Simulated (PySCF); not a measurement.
**Structure from NMR data**

The spectra below were simulated for a compound C2H10OSi3.

1H NMR (400 MHz, computed): δ 5.75 (q, 1H), 5.20 (s, 3H), 4.32 (s, 3H), 4.10 (d, 3H).

13C{1H} NMR (computed): δ 173.0 (C), 125.7 (CH).

Single conformer, non-relativistic, fast rotation and ring inversion assumed for equivalent nuclei, no solvent. Geometry from GFN2-xTB; GIAO PBE0/pcSseg-1 shieldings; PySCF 2.14.0 with density-fitted response routines.

δ = σ(ref) − σ, references computed at the same level: 1H (31.72 ppm) and 13C (186.93 ppm) against TMS.

Question: Choose the structure that fits.
A. C[C@H]1[SiH2][Si@H](O)[SiH2]1
B. [SiH3]/C=C(/[SiH3])O[SiH3]
C. [SiH3]O[C@]1([SiH3])C[SiH2]1
D. O=CC([SiH3])([SiH3])[SiH3]

Answer: B. 

- Rings plus π bonds: 1 (no ring in the answer).
- 2 carbon signals for 2 carbons: no two carbons are equivalent.
- Carbon types of the structure: 1 × C, 1 × CH, leaving 9 H on heteroatoms.
- δC 173.0: alkene carbon bearing oxygen; an sp2 carbon further deshielded by the attached heteroatom.
- δC 125.7: β carbon of an enol-ether or enamine type C=C.
- δH 5.75: hydrogen on a β carbon of an enol-ether or enamine type C=C; a vinylic proton, deshielded by the sp2 carbon and the C=C anisotropy.
- δH 5.20: hydrogen on a silicon bonded to O.
- δH 4.32, 4.10: hydrogen on a silicon bonded to C.

The others: C[C@H]1[SiH2][Si@H](O)[SiH2]1 would give 5 signals for carbon-bound and other non-exchanging H, not 4; O=CC([SiH3])([SiH3])[SiH3] would give 2 signals for carbon-bound and other non-exchanging H, not 4; [SiH3]O[C@]1([SiH3])C[SiH2]1 would give 6 signals for carbon-bound and other non-exchanging H, not 4.

Shifts are as computed. Against solution values, carbons near 30 ppm lie about +3 ppm off and those near 130 ppm about +5 ppm. Of 1309 compounds with measured shifts, 239 miss one by over three times the rms of a fit or turn the order of signals round; such compounds aren't used in these exercises. Multiplicities follow the n + 1 count of equivalent neighbours, as no J values were calculated; m marks all less simple cases, F and P coupling included.

Timing: 4 timed runs behind this (PBE0/pcSseg-1 NMR shielding; inputs of 16 atoms) needed 26 to 59 s of wall time each, on one thread of various Arm Neoverse and Intel Xeon processors. The hosts were shared with other jobs.
